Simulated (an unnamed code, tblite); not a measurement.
Group IV nanocrystal family: gap (eV) at several levels, gas phase, relaxed structures; the unnamed code, xTB through tblite. Core potentials for Sn in the def2 sets, no spin–orbit coupling. The structures are stationary points that may keep the symmetry of their start.

```tsv
species	state	geometry	GFN1-xTB	GFN2-xTB	PBE-D4/def2-TZVP	r2SCAN-D4/def2-TZVP	PBE0-D4/def2-SVP	PBE0-D4/def2-TZVP
C6H12, rod	singlet	PBE0-D4/def2-SVP	9.08	13.24	7.37	8.36	10.09	9.48
Ge13H20	singlet	PBE-D4/def2-SVP	3.12	4.18	4.57	4.96	6.33	6.19
Ge6H12, rod	singlet	PBE0-D4/def2-SVP	3.67	4.73	5.48	5.93	7.34	7.17
Sn22H28	singlet	PBE-D4/def2-SVP	1.24	0.80	2.74	3.10	4.28	4.22
Si35H36	singlet	r2SCAN-D4/def2-SVP	2.45	2.68	3.56	3.87	5.24	5.13
```

(1) Estimate the rows for Si32H38 (singlet, PBE-D4/def2-SVP geometry); CH30Ge19, 1 of the caps CH3 (singlet, r2SCAN-D4/def2-SVP geometry).

(1) 
| species | state | geometry | GFN1-xTB | GFN2-xTB | PBE-D4/def2-TZVP | r2SCAN-D4/def2-TZVP | PBE0-D4/def2-SVP | PBE0-D4/def2-TZVP |
| --- | --- | --- | --- | --- | --- | --- | --- | --- |
| Si32H38 | singlet | PBE-D4/def2-SVP | 2.40 | 2.63 | 3.23 | 3.53 | 4.92 | 4.76 |
| CH30Ge19, 1 of the caps CH3 | singlet | r2SCAN-D4/def2-SVP | 3.03 | 3.90 | 4.09 | 4.46 | 5.75 | 5.68 |

Over the 7 species that have every level, the mean is 3.57 at GFN1-xTB, 4.59 at GFN2-xTB, 4.43 at PBE-D4/def2-TZVP, 4.89 at r2SCAN-D4/def2-TZVP, 6.28 at PBE0-D4/def2-SVP, 6.09 at PBE0-D4/def2-TZVP. Orbital gaps grow with the share of exact exchange and aren't one observable across functionals.

Time and hardware: 122 timed runs behind this (inputs of 18 to 71 atoms) took up to 2.8 min of wall time each (median 6 s), on 1 to 11 threads of various AMD EPYC and Arm Neoverse processors, plus one NVIDIA H100 GPU for 52 of the runs. The hosts and some GPUs were shared, so the times are rough. The unnamed code was a development build.
